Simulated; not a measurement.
Species: U XLV. Configuration: [Kr] 4d10 4f2.

Method: scalar-relativistic Kohn-Sham, PBE, spin-unpolarised, spherical densities, point nucleus; computed with a radial shooting solver on a logarithmic mesh with Libxc functionals.

Energy parts (hartree):
total: -26766.2095
kinetic: 31729.8924
electron-nucleus: -64330.6758
Hartree: 6226.7869
exchange-correlation: -392.2130

Orbitals (lengths in bohr, moments of r in powers of bohr; r(max) is where P^2 peaks):
orbital  occ.  eigenvalue (hartree)  <1/r>       <r^4>    r(max)      <r^2>
1s          2             -4337.967  123.1   1.951e-07  0.008112  0.0002612
2s          2             -868.7533  28.98  0.00002673   0.04826   0.003904
2p          6             -733.2495  24.15  0.00002440   0.04127   0.003496
3s          2             -271.5223  10.74   0.0009189    0.1363    0.02474
3p          6             -233.7813  9.388    0.001086    0.1390    0.02643
3d         10             -201.5781  8.702   0.0008269    0.1136    0.02192
4s          2             -114.9885  4.970     0.01510    0.2954     0.1039
4p          6             -101.7117  4.445     0.01931    0.3123     0.1167
4d         10             -89.07802  4.110     0.02086    0.3093     0.1191
4f          2             -77.03262  3.847     0.01646    0.2572     0.1021

The highest occupied level is 4f at -2096.2 eV. For comparison, the ionisation energy in NIST's Atomic Spectra Database is 2140 eV (theoretical). In exact Kohn-Sham theory the highest level is minus the ionisation energy; the functional's error, spin-orbit coupling or QED terms that a run lacks, the filling of open shells and the uncertainty of a tabulated value can all part the two.

Beside tabulated values, note that spin-unpolarised runs miss the spin-polarisation part of the exchange energy of open shells, and scalar-relativistic runs lack spin-orbit coupling.

Run time: the run behind this took 0.13 s on one thread (processor not recorded).
